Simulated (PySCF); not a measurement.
**How exact exchange moves a shielding**

Molecule: `InChI=1S/C3H6SeSi/c1-3-2-5-4-3/h1-2,5H2`.

Bonds (- single, = double, # triple, : aromatic): C1=C2 1.332 Å, C2-C3 1.517 Å, C3-Si4 1.896 Å, Si4-Se5 2.290 Å, Se5-C2 1.937 Å. C1 carries H6, H7; C3 carries H8, H9; Si4 carries H10, H11. H6 is cis to C3; H7 is trans to C3.

GIAO shieldings (ppm, equivalent atoms averaged) in PySCF 2.14.0 with density-fitted response routines on the PBE0-D3(BJ)/def2-SVP geometry, basis pcSseg-2, gas phase, non-relativistic:

| functional | exact exchange (%) | σ(C3) | σ(Si4) | σ(Se5) |
| --- | --- | --- | --- | --- |
| BLYP | 0 | 142.6 | 347.2 | 1475.9 |
| BP86 | 0 | 147.5 | 358.6 | 1523.9 |
| PBE | 0 | 148.1 | 361.6 | 1539.9 |
| B3LYP | 20 | 148.3 | 359.6 | 1540.5 |
| PBE0 | 25 | 154.5 | 376.2 | 1616.6 |
| mPW1PW91 | 25 | 153.6 | 373.9 | 1603.9 |
| HF | 100 | 166.9 | 413.2 | 1802.8 |

Task: Fit each shielding as a line in the percentage of exact exchange.

Result: σ(C3) = 146.5 + 0.21 x (rms 2.3 ppm); σ(Si4) = 356.0 + 0.58 x (rms 5.7 ppm); σ(Se5) = 1515.4 + 2.92 x (rms 25.1 ppm). The functionals also differ in their semilocal parts, which the line can't hold; Hartree–Fock has no correlation at all.

Task: What does the line predict for BHandHLYP (50 %), and what does the run give?

Result: σ(C3): 157.0 predicted, 155.5 computed; σ(Si4): 385.0 predicted, 378.2 computed; σ(Se5): 1661.4 predicted, 1633.5 computed ppm.

Run times: 8 timed runs behind this (inputs of 11 atoms) took 31 to 64 s of wall time each (median 47 s), on one thread of Arm Neoverse V1. For example: HF/pcSseg-2 NMR shielding, 31 s; mPW1PW91/pcSseg-2 NMR shielding, 44 s; B3LYP/pcSseg-2 NMR shielding, 47 s; PBE0/pcSseg-2 NMR shielding, 48 s; BP86/pcSseg-2 NMR shielding, 59 s; BLYP/pcSseg-2 NMR shielding, 64 s. This isn't a like-for-like benchmark. The hosts were shared, so the times are rough.
